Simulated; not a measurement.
The numbers below are computed, except where a source is named.
Q: The einsteinium ion Es30+, configuration [Xe] 4f13 6s2 (not the ground configuration). Level of theory: scalar-relativistic Kohn-Sham, r2SCAN, spin-polarised, spherical densities, finite nucleus; open shells are filled with parallel spins first (spin-orbit coupling, left out, can overturn this in heavy ions); meta-GGA in the generalised Kohn-Sham scheme; Fermi nuclear charge, rms radius 5.85 fm (estimated from 0.836 A^(1/3) + 0.57 fm) (a radial shooting solver on a logarithmic mesh with Libxc functionals). Some entries of the table are withheld. Estimate them.

| orbital | occ. | eigenvalue (eV) | r(max) (bohr) |
|---|---|---|---|
| 1s up | 1 | -140062.6 | 0.007063 |
| 1s down | 1 | -140062.6 | 0.007063 |
| 2s up | 1 | -27744.10 | 0.04295 |
| 2s down | 1 | -27744.07 | 0.04295 |
| 2p up | 3 | -22581.31 | 0.03756 |
| 2p down | 3 | -22581.26 | 0.03756 |
| 3s up | 1 | -7860.340 | 0.1221 |
| 3s down | 1 | -7858.472 | 0.1221 |
| 3p up | 3 | -6445.692 | 0.1267 |
| 3p down | 3 | -6443.649 | 0.1267 |
| 3d up | 5 | -5354.227 | 0.1041 |
| 3d down | 5 | -5352.659 | 0.1041 |
| 4s up | 1 | -2733.553 | 0.2700 |
| 4s down | 1 | -2730.938 | 0.2700 |
| 4p up | 3 | -2265.805 | 0.2913 |
| 4p down | 3 | -2263.429 | 0.2913 |
| 4d up | 5 | -1844.397 | 0.2928 |
| 4d down | 5 | -1842.029 | 0.2929 |
| 4f up | 7 | -1422.022 | 0.2493 |
| 4f down | 6 | -1419.241 | 0.2494 |
| 5s up | 1 | -1225.437 | 0.5342 |
| 5s down | 1 | -1224.608 | 0.5345 |
| 5p up | 3 | -1056.413 | 0.5858 |
| 5p down | 3 | -1055.822 | 0.5861 |
| 5d up | 0 | -889.7282 | 0.6284 |
| 5d down | 0 | -889.2037 | 0.6287 |
| 6s up | 1 | -692.3191 | (1) |
| 6s down | 1 | -691.9382 | (2) |
| 6p up | 0 | -615.7859 | 1.026 |
| 6p down | 0 | -615.4874 | 1.027 |

A: 
(1) 6s up r(max) (bohr): 0.9423
(2) 6s down r(max) (bohr): 0.9429

Timing: the calculation behind this took 0.34 s (wall time) on one thread of Arm Neoverse N1. The host was shared, so the time is rough.
